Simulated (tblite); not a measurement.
Species: C4H4F3S (charge -1).
SMILES with atom numbers: `[F:1][C:2]([F:3])([F:4])[CH2:5]/[CH:6]=[CH:7]/[S-:8]` (hydrogens: H9, H10 on C5; H11 on C6; H12 on C7)
Bond orders are those of one Lewis drawing.

Computed with GFN2-xTB (tblite), gas phase: nudged elastic band of 9 images (0 to 8), spring 0.2 eV/Å², climbing image at the end, force threshold 0.05 eV/Å. The top image wasn't refined or checked by frequencies; at this threshold it can lie a kcal/mol or more above the true saddle point of the method.

The band describes a rotation about C2–C5 (CF3 carbon, allylic carbon), followed by the dihedral F1–C2–C5–C6, from the optimised start (179°) to a second optimised geometry at -62°.

**Question.** How does the energy change from image to image?

**Answer.** 
```csv
image,dihedral (°),E (eV),C2–C5 (Å),F1···C6 (Å),largest true force (eV/Å)
0,179,0.000,1.513,3.72,0.01
1,-165,0.015,1.516,3.71,0.05
2,-151,0.048,1.521,3.67,0.06
3,-136,0.079,1.526,3.60,0.05
4,-121,0.091,1.528,3.50,0.03
5,-106,0.079,1.526,3.37,0.05
6,-92,0.048,1.521,3.23,0.06
7,-77,0.016,1.517,3.08,0.05
8,-62,0.000,1.513,2.96,0.01
```

Barriers of this band. The top is image 4 at -121°: 0.09 eV in either direction, as the ends lie within 0.002 eV of each other. The central bond is 0.015 Å longer at the top than at the start.

**Question.** What rate follows at 298 K for crossing this barrier forward?

**Answer.** Taking the electronic barrier for the free energy of activation (no zero-point or entropy terms, transmission 1), rate = (kT/h)·exp(−ΔE/kT) ≈ 2 × 10^11 s⁻¹, whose inverse is 6 × 10^-12 s. An error of 1 kcal/mol in the barrier changes this by a factor of 5, and the method and the loose band can each miss by that much or more. The barrier is only 3.5 kT, where transition-state theory is rough.

The cost below is that of the whole band run. Time: 1.6 s of wall time; peak memory 0.18 GiB. Hardware: one thread, Arm Neoverse V1 (aarch64), on a shared host.
